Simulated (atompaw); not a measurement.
**Pseudopotential generation for S (Z = 16): PAW (atompaw), PBEsol, scalar-relativistic.**

atompaw 4.2.0.5 input, output lines left out:

```
S 16
GGA-PBESOL scalarrelativistic loggrid 1500 logderivrange -3 5 201
3 3 0 0 0 0
3 1 4
0 0 0
c
c
v
c
v
2
1.45 1.35 1.25 0.90
y
-0.8
n
y
0.7
n
y
0.3
n
custom rrkj vanderbiltortho sinc
3 1 ultrasoft
1.45
1.45
1.45
1.45
1.00
```

All-electron outer shells of the reference configuration (PBEsol, scalar-relativistic, ld1.x):

```tsv
shell	level (eV)	outermost node (bohr)	outermost maximum (bohr)
2s	-211.24	0.13	0.39
2p	-156.32	–	0.33
3s	-17.19	0.60	1.40
3p	-6.98	0.58	1.61
```

Does the generator finish with these settings?

Yes, a potential is produced.

Estimate the cutoffs (Ry, on a coarse ladder) from which the occupation-weighted sum of valence levels, in a spherical-Bessel basis at the reference potential, stays within 10 and 1 mRy of its value at 400 Ry.

18 Ry and 35 Ry.

Does the potential have ghost states?

No extra level below or beside the all-electron valence levels (s, p, d, f tested).

Is the overlap operator S = 1 + Σ q|β⟩⟨β| positive definite (Bessel basis up to 400 Ry)?

Yes: its lowest eigenvalue is 0.43 (s channel).

Timing: the atompaw run behind this took 0.84 s on one thread (processor not recorded).
